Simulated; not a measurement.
Reactions of `[AlH2][CH2][SiH2][SiH3]`.

Computed with an electronic-structure code on PBE0-D4/def2-TZVP structures; ΔE is electronic, products minus reactants. CCSD(T)/CBS is the MP2 limit (def2-TZVPP, def2-QZVPP) plus CCSD(T) − MP2 in def2-TZVPP, frozen cores. This one scheme is used for every species. DFT in def2-TZVPP. Elements past krypton have def2 core potentials. For Ga, Sb, Se outer-core shells are correlated without core-valence functions, which leaves a few kJ/mol of doubt a bond. Scalar relativity is left out up to krypton. Each species was taken in one conformer, which may not be the lowest. Close contacts that the SMILES don't draw, and that count in the energies: Se···Al 2.70 Å in `[AlH2][CH2][SiH2][SeH]`.

| reaction | CCSD(T)/CBS(def2) (eV) |
| --- | --- |
| `[AlH2][CH2][SiH2][SiH3]` + `BN[SiH3]` → `BN([SiH3])[SiH2][SiH3]` + `[CH3][AlH2]` | -0.24 |
| `[AlH2][CH2][SiH2][SiH3]` + `[SH][GaH2]` → `[SiH3][SiH2][S][GaH2]` + `[CH3][AlH2]` | ? |
| `[AlH2][CH2][SiH2][SiH3]` + `CNP` → `CN(P)[CH2][AlH2]` + `[SiH3][SiH3]` | 1.13 |
| `[AlH2][CH2][SiH2][SiH3]` + `B[SiH](O)[SiH3]` → `B[SiH]([SiH3])O[SiH3]` + `[AlH2][CH2][SiH3]` | ? |
| `[AlH2][CH2][SiH2][SiH3]` + H–F → `F[SiH2][CH2][AlH2]` + SiH₄ | -1.38 |
| `[AlH2][CH2][SiH2][SiH3]` + `N[SiH2]C[SeH]` → `[AlH2][CH2][SiH2][SeH]` + `N[SiH2]C[SiH3]` | -1.48 |
| `[AlH2][CH2][SiH2][SiH3]` + `C[SiH](Cl)[SbH2]` → `C[SiH]([AlH2])[SbH2]` + `[SiH3][SiH2]CCl` | 1.77 |
| `[AlH2][CH2][SiH2][SiH3]` + `OCS` → `[AlH2][CH2]OCS` + `[SiH3][SiH3]` | 1.06 |
| `[AlH2][CH2][SiH2][SiH3]` → `C[SiH]([AlH2])[SiH3]` | ? |
| `[AlH2][CH2][SiH2][SiH3]` + `BSC` → `B[S][AlH2]` + `CC[SiH2][SiH3]` | -0.86 |

(1) Fill in the missing values. (Estimate.)

Largest T1 diagnostic: 0.014, for `BSC`.

Results:

(1) Computed: `[AlH2][CH2][SiH2][SiH3]` + `[SH][GaH2]` → `[SiH3][SiH2][S][GaH2]` + `[CH3][AlH2]`: -0.46 eV; `[AlH2][CH2][SiH2][SiH3]` + `B[SiH](O)[SiH3]` → `B[SiH]([SiH3])O[SiH3]` + `[AlH2][CH2][SiH3]`: -1.02 eV; `[AlH2][CH2][SiH2][SiH3]` → `C[SiH]([AlH2])[SiH3]`: +0.11 eV.

Wall times of runs on species here (2 to 15 atoms): PBE0-D4/def2-TZVPP single point (27 runs), 0.15 to 6 s each; MP2/def2-QZVPP single point (24 runs), 6 to 53 s each; PBE0-D4/def2-TZVP relaxation (27 runs), 0.76 s to 2.9 min each; CCSD(T)/def2-TZVPP single point (27 runs), 0.25 s to 19 min each. They ran on 2 to 4 threads of various AMD EPYC, Arm Neoverse and Intel Xeon processors (where recorded). Some hosts were shared with other jobs. The program was a development build.
